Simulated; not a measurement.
All-electron atom: Hs in [Rn] 5f14 6d6 7s2. Method: scalar-relativistic Kohn-Sham, PBE, spin-unpolarised, spherical densities, finite nucleus; Fermi nuclear charge, rms radius 5.97 fm (estimated from 0.836 A^(1/3) + 0.57 fm); computed with a radial shooting solver on a logarithmic mesh with Libxc functionals.

Unscreened Slater integrals over Kohn-Sham orbitals (cm^-1).

integral    value
F0(6d,6d)   95715
F2(6d,6d)   49245
F4(6d,6d)   32343
F0(6d,7s)   79572
G2(6d,7s)   29871
F0(6d,5f)  122970
F2(6d,5f)   34040
F4(6d,5f)   16572
G1(6d,5f)   12425
G3(6d,5f)   10648
G5(6d,5f)  8433.5
F0(6d,6p)  114370
F2(6d,6p)   52878
G1(6d,6p)   57334
G3(6d,6p)   35828
F0(7s,7s)   71224
F0(7s,5f)   91607
G3(7s,5f)  3641.2
F0(7s,6p)   87777
G1(7s,6p)  9246.2
F0(5f,5f)  247690
F2(5f,5f)  125480
F4(5f,5f)   83245
F6(5f,5f)   61683
F0(5f,6p)  178570
F2(5f,6p)   72954
G2(5f,6p)   37835
G4(5f,6p)   29535
F0(6p,6p)  152640
F2(6p,6p)   83531

Derived for the open shells (J is the average intra-shell exchange parameter used in DFT+U). 6d: Racah B = F2/49 - 5 F4/441 = 638.3 cm^-1, C = 35 F4/441 = 2567 cm^-1, C/B = 4.02, F4/F2 = 0.657, J = (F2 + F4)/14 = 5828 cm^-1.

Timing: the calculation behind this took 0.2 s (wall time) on one thread (processor not recorded).
